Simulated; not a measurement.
All-electron atom: Yb V in [Xe] 4f11.75 5f0.25 (fractional occupations, a model configuration).

Method: non-relativistic Kohn-Sham, SOGGA, spin-polarised, spherical densities, point nucleus; open shells are filled with parallel spins first (spin-orbit coupling, left out, can overturn this in heavy ions); relativity is left out, which matters for an element this heavy; computed with a radial shooting solver on a logarithmic mesh with Libxc functionals.

Energy parts (eV):
total: -364276.05
kinetic: 364178.27
electron-nucleus: -863702.04
Hartree: 142679.37
exchange-correlation: -7431.66

Orbitals (lengths in bohr, moments of r in powers of bohr; <r^-3> diverges for s and p1/2; r(max) is where P^2 peaks):
| orbital | occ. | eigenvalue (eV) | <r> | <1/r> | <r^-3> | r(max) |
|---|---|---|---|---|---|---|
| 1s down | 1 | -56796.02 | 0.02166 | 69.44 | - | 0.01436 |
| 1s up | 1 | -56796.02 | 0.02166 | 69.44 | - | 0.01436 |
| 2s up | 1 | -9262.011 | 0.09175 | 16.23 | - | 0.07842 |
| 2s down | 1 | -9261.944 | 0.09175 | 16.23 | - | 0.07842 |
| 2p up | 3 | -8856.705 | 0.07768 | 16.26 | 11890 | 0.06094 |
| 2p down | 3 | -8856.666 | 0.07768 | 16.26 | 11890 | 0.06094 |
| 3s up | 1 | -2119.209 | 0.2345 | 6.196 | - | 0.2166 |
| 3s down | 1 | -2117.762 | 0.2344 | 6.199 | - | 0.2165 |
| 3p up | 3 | -1934.007 | 0.2243 | 6.144 | 2498 | 0.2044 |
| 3p down | 3 | -1932.692 | 0.2243 | 6.146 | 2500 | 0.2044 |
| 3d up | 5 | -1588.466 | 0.1975 | 6.058 | 435.7 | 0.1619 |
| 3d down | 5 | -1587.520 | 0.1975 | 6.061 | 436.1 | 0.1618 |
| 4s up | 1 | -453.1622 | 0.5252 | 2.662 | - | 0.4897 |
| 4s down | 1 | -450.9269 | 0.5253 | 2.660 | - | 0.4897 |
| 4p up | 3 | -377.7497 | 0.5345 | 2.569 | 561.9 | 0.4920 |
| 4p down | 3 | -375.5294 | 0.5348 | 2.567 | 561.0 | 0.4920 |
| 4d up | 5 | -241.3885 | 0.5573 | 2.367 | 83.91 | 0.4917 |
| 4d down | 5 | -239.1944 | 0.5579 | 2.365 | 83.69 | 0.4918 |
| 5s up | 1 | -95.6768 | 1.245 | 1.054 | - | 1.130 |
| 5s down | 1 | -94.8796 | 1.250 | 1.049 | - | 1.134 |
| 5p up | 3 | -73.9718 | 1.367 | 0.9510 | 83.18 | 1.218 |
| 5p down | 3 | -73.3090 | 1.372 | 0.9461 | 81.97 | 1.223 |
| 4f up | 7 | -67.8119 | 0.6641 | 1.909 | 14.73 | 0.4668 |
| 4f down | 4.75 | -65.7510 | 0.6696 | 1.899 | 14.59 | 0.4677 |
| 5d up | 0 | -41.1829 | 1.778 | 0.7175 | 7.682 | 1.512 |
| 5d down | 0 | -40.7258 | 1.781 | 0.7152 | 7.593 | 1.518 |
| 6s up | 0 | -33.2857 | 2.798 | 0.4581 | - | 2.624 |
| 6s down | 0 | -32.6355 | 2.772 | 0.4633 | - | 2.615 |
| 6p up | 0 | -27.4459 | 3.155 | 0.4062 | 16.57 | 2.955 |
| 5f up | 0.25 | -17.5556 | 3.505 | 0.3513 | 0.4278 | 3.057 |
| 6f up | 0 | -10.7147 | 6.365 | 0.2170 | 0.2440 | 6.617 |

The highest occupied level is 5f up at -17.556 eV. The configuration is held as typed, so some empty levels lie below it. Spin moment in Bohr magnetons: 2.5. Summed over all electrons, <r^2> = 33.35 bohr^2, which gives a Langevin (diamagnetic) susceptibility term of -26.4 x 10^-6 cm^3/mol. The electron density at the nucleus is 2.449e+05 e/bohr^3. Virial ratio -V/T = 2.00027. The density falls to 0.001 e/bohr^3 at r = 3.19 bohr.

The run behind this took 0.25 s of wall time on one thread (processor not recorded).
